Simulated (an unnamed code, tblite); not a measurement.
Removing and adding an electron: Cu(P(NMe2)3)(SMe) (C₇H₂₁CuN₃PS). Total charge 0; singlet. Geometry: r2SCAN-D4/def2-SVP. The unnamed code, gas phase; energy differences of separate SCF runs; the oxidised species was run as a doublet alone; the reduced species was run as a doublet alone.

```xyz
34

Cu   -1.593   -0.260    1.362
P    -0.098   -0.107   -0.198
N     1.382   -0.715    0.373
C     1.380   -1.616    1.511
C     2.605   -0.717   -0.406
N    -0.622   -0.844   -1.635
C    -1.719   -1.792   -1.571
C     0.181   -0.911   -2.839
N     0.441    1.410   -0.827
C     1.134    2.269    0.125
C    -0.548    2.157   -1.595
H     0.413   -1.546    2.040
H     1.534   -2.671    1.211
H     2.183   -1.343    2.220
H     3.469   -0.486    0.243
H     2.797   -1.700   -0.881
H     2.554    0.052   -1.189
H    -2.422   -1.627   -2.407
H    -2.272   -1.653   -0.626
H    -1.373   -2.843   -1.617
H     0.925   -0.102   -2.839
H    -0.459   -0.784   -3.731
H     0.708   -1.881   -2.940
H     1.654    3.073   -0.423
H     0.440    2.745    0.850
H     1.879    1.696    0.692
H    -1.322    2.624   -0.949
H    -0.040    2.963   -2.151
H    -1.054    1.501   -2.314
S    -2.957   -0.556    2.988
C    -2.380    0.719    4.180
H    -1.312    0.606    4.427
H    -2.956    0.599    5.111
H    -2.551    1.742    3.808
```

The xTB rows come from tblite. HOMO above LUMO, or a gap near zero within one spin, warns that the state may not be the lowest or that an electron is smeared out.

Question: Estimate orbital energies and vertical ionisation energies and electron affinities at: GFN1-xTB; GFN2-xTB; PBE-D4/def2-SVP; PBE0-D4/def2-SVP.

Answer: 
| level | −HOMO (eV) | vertical IE (eV) | −LUMO (eV) | vertical EA (eV) | HOMO–LUMO gap (eV) | IE − EA (eV) | remarks |
| --- | --- | --- | --- | --- | --- | --- | --- |
| GFN1-xTB | 9.39 | 12.21 | 6.17 | 3.92 | 3.22 | 8.29 | – |
| GFN2-xTB | 8.15 | 11.23 | 4.85 | 2.65 | 3.30 | 8.58 | – |
| PBE-D4/def2-SVP | 3.69 | 6.49 | 0.68 | -1.27 | 3.01 | 7.76 | HOMO above zero (-1 doublet), gap within one spin near zero (+1 doublet), gap within one spin near zero (-1 doublet) |
| PBE0-D4/def2-SVP | 4.77 | 6.80 | -0.15 | -1.45 | 4.91 | 8.24 | HOMO above zero (-1 doublet) |

   A HOMO above zero means that the electron is unbound at that level or that self-interaction error raises the level; the energy of removing that electron tells which. Raw xTB energy differences between charge states are shifted by several eV; the methods need an empirical correction for them. Sets without diffuse functions give affinities that are too small. A negative affinity means that the extra electron isn't bound; its size then hangs on the basis.

Wall time of the runs with 34 atoms in the input: PBE-D4/def2-SVP single point in the unnamed code (3 runs), 7.5 to 30 s each on 6 threads; PBE0-D4/def2-SVP single point in the unnamed code (3 runs), 15 to 43 s each on 6 threads. They ran on Intel Xeon at 2.7 GHz. The times give a sense of scale, and aren't a controlled comparison. The hosts were shared, and the unnamed code was a development build.
